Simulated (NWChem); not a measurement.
Species: GaH$_{2}$SCl$_{2}$F; SMILES of its parts S.[F][Ga]([Cl])[Cl]

```xyz
7

Ga    -0.1028     0.2146     0.2690
F     -0.2921    -0.2761     1.9708
Cl    -1.7791     1.2008    -0.6556
Cl     1.9282     0.6733    -0.3323
S     -0.2270    -2.2426    -0.4643
H      1.1373    -2.2914    -0.4866
H     -0.2729    -2.4868     0.8800
```
Atoms are numbered in this order, from 1.

Level: PBE-D3(BJ)/def2-SVP (NWChem), optimised geometry, unscaled harmonic frequencies. 

```tsv
frequency (cm⁻¹)	IR intensity (km/mol)
71	1.3
81	1.6
114	2.5
133	12.6
167	38.5
175	27.3
199	30.7
373	26.5
419	67.3
439	37.2
475	26.8
661	54.1
1140	0.1
2589	17.7
2614	14.6
```

The zero-point energy is 13.8 kcal/mol and the thermal correction to the enthalpy at 298.15 K (with zero-point energy) is 19.9 kcal/mol. The heat capacity Cv is 26.1 cal/(mol K) and the entropy at 298.15 K and 1 atm (symmetry number 1) comes out as 96.0 cal/(mol K). The dipole moment comes out as 4.33 D.

Rigid rotor and harmonic oscillator; modes under 100 cm⁻¹ make the entropy uncertain.
